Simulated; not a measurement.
Isolated molecules relaxed with PBE0-D4/def2-TZVP; ΔE leaves out vibrations. CCSD(T)/CBS adds triple-zeta CCSD(T) − MP2 to the extrapolated MP2 energy (def2 sets, frozen cores). Functionals use def2-TZVPP. B3LYP here is the variant with VWN-RPA as its local correlation; programs differ in this. def2 core potentials past Kr. For Ge, Te outer-core shells are correlated without core-valence functions, which leaves a few kJ/mol of doubt a bond. Scalar relativity is left out up to krypton. Each species was taken in one conformer, which may not be the lowest.

Reaction (ligand exchange at a Ge–C bond): `[SiH3]N[CH2][GeH3]` + `OC[TeH]` → `[GeH3][O]C[TeH]` + `CN[SiH3]`

| level | ΔE (kJ/mol) |
| --- | --- |
| B3LYP-D4 | -41.7 |
| HF/def2-TZVPP | -58.0 |
| MP2/def2-TZVPP | -42.3 |
| MP2/CBS(def2) | -39.7 |

Q: What does CCSD(T)/CBS give? (An estimate is asked.)

A: Computed: -38.5 kJ/mol. The listed levels differ from it by -3.2, -19.5, -3.8, -1.2 kJ/mol.

Largest T1 diagnostic among the species: 0.012.

In def2-TZVPP, CCSD(T) changes the Hartree–Fock value by +16.9 kJ/mol (the triples alone add +1.4 kJ/mol) and MP2 changes it by +15.7 kJ/mol.

CCSD(T)/CBS has its own doubt, a few kJ/mol and more with outer-core shells, so smaller differences from it don't rank the levels.

Wall-clock times of runs on species here (7 to 13 atoms): PBE0-D4/def2-TZVPP single point (4 runs), 2.3 to 5.5 s each; PBE0-D4/def2-TZVP vibrational analysis (3 runs), 73 s to 2.8 min each. They ran on 2 to 4 threads of Arm Neoverse V1 or Intel Xeon 6975P-C (where recorded). Some hosts were shared, and the program was a development build.
